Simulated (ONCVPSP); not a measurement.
# protactinium (Pa): one change to an ONCV potential, before and after

* Element: Pa (Z = 91)
* Generator: ONCVPSP 4.0.1
* Type: optimised norm-conserving Vanderbilt (ONCV)
* Functional: PBEsol
* Relativity: scalar-relativistic
* Frozen core: [Xe] 4f14 5d10
* Valence charge: 13
* Reference configuration: 5f2 6s2 6p6 6d2 7s1
* Partial waves: 6s+7s: rc 2.25 bohr, ncon 3, nbas 6, qcut 4.6 1/bohr, 2 projectors; 6p: rc 3.20 bohr, ncon 4, nbas 8, qcut 4.1 1/bohr, 2 projectors, debl 1.6 Ha; 6d: rc 2.95 bohr, ncon 3, nbas 8, qcut 3 1/bohr, 1 projector; 5f: rc 1.30 bohr, ncon 3, nbas 7, qcut 9.4 1/bohr, 2 projectors, debl 1.6 Ha
* Local potential: polynomial inside 1.20 bohr (lpopt 3, dvloc0 4 Ha)
* Core correction: Teter function, fcfact 5.75, rcfact 1

All-electron outer shells of the reference configuration (PBEsol, scalar-relativistic, ld1.x):

```json
{"shell": "5d", "level (eV)": "-92.26", "outermost node (bohr)": "0.43", "outermost maximum (bohr)": "0.82"}
{"shell": "6s", "level (eV)": "-44.89", "outermost node (bohr)": "0.80", "outermost maximum (bohr)": "1.39"}
{"shell": "6p", "level (eV)": "-21.65", "outermost node (bohr)": "0.91", "outermost maximum (bohr)": "1.65"}
{"shell": "7s", "level (eV)": "-3.87", "outermost node (bohr)": "1.80", "outermost maximum (bohr)": "3.58"}
{"shell": "6d", "level (eV)": "-1.93", "outermost node (bohr)": "1.10", "outermost maximum (bohr)": "2.53"}
{"shell": "5f", "level (eV)": "-1.60", "outermost node (bohr)": "0.45", "outermost maximum (bohr)": "1.11"}
```

Change: s: qcut 5.9; p: qcut 5.2; d: qcut 3.8; f: qcut 12.

Cutoffs: the cutoffs (Ha) at which the residual kinetic energy of the hardest occupied pseudo-wave falls to 1 and 0.1 mHa per electron; they do not see the model core or the augmentation charge, which bear on the density cutoff. Errors are all-electron minus pseudo energies relative to the spin-unpolarised reference configuration.

**Question.** How do hardness, ghosts and transferability respond?

**Answer.** The potential gets neither clearly harder nor softer (42 Ha and 114 Ha → 52 Ha and 60 Ha); both files keep a bound ghost (s); of the 3 tests that both files solve, the error grows in 0 and shrinks in 2 by more than 15 % and 0.3 meV (median size 4.5 → 3.6 meV).

```csv
quantity,base,changed
"cutoff, loose",42 Ha,52 Ha
"cutoff, tight",114 Ha,60 Ha
loose cutoff by channel,"s 8.2 Ha, p 4.8 Ha, d 4.0 Ha, f 42 Ha","s 12 Ha, p 4.7 Ha, d 4.4 Ha, f 52 Ha"
bound ghosts,s,s
GHOST(+) flags under 300 eV,p at 53.7 eV,p at 57.1 eV
tests with a reliable result,3 of 4,3 of 4
"error for 5f2 6s2 6p6 6d1 7s2, meV [ΔE -1.87 eV]",-2.9,-1.6
"error for 5f2 6s2 6p6 6d1 7s1, meV [ΔE 4.75 eV]",-4.5,-3.6
"error for 5f3 6s2 6p6 6d0 7s1, meV [ΔE 5.09 eV]",-91,-86
s: phases at 2.29 bohr within 0.05 rad from the reference energy up to (Ha; the scan ends near 5),to the end of the scan,to the end of the scan
p: phases at 3.26 bohr within 0.05 rad from the reference energy up to (Ha; the scan ends near 5),1.8,1.9
d: phases at 2.99 bohr within 0.05 rad from the reference energy up to (Ha; the scan ends near 5),0.8,0.7
f: phases at 1.32 bohr within 0.05 rad from the reference energy up to (Ha; the scan ends near 5),to the end of the scan,to the end of the scan
"rms error of d²Exc/dni dnj with the model core, mHa",3.12,3.22
```

 A true bound ghost makes a file unfit for plane-wave use even where its test errors are small: the radial tests pick states by their node count and pass the ghost by.

Timing: of two timed runs behind this, the shorter took 7.2 s of wall time and the longer 7.4 s, on one thread (processor not recorded).
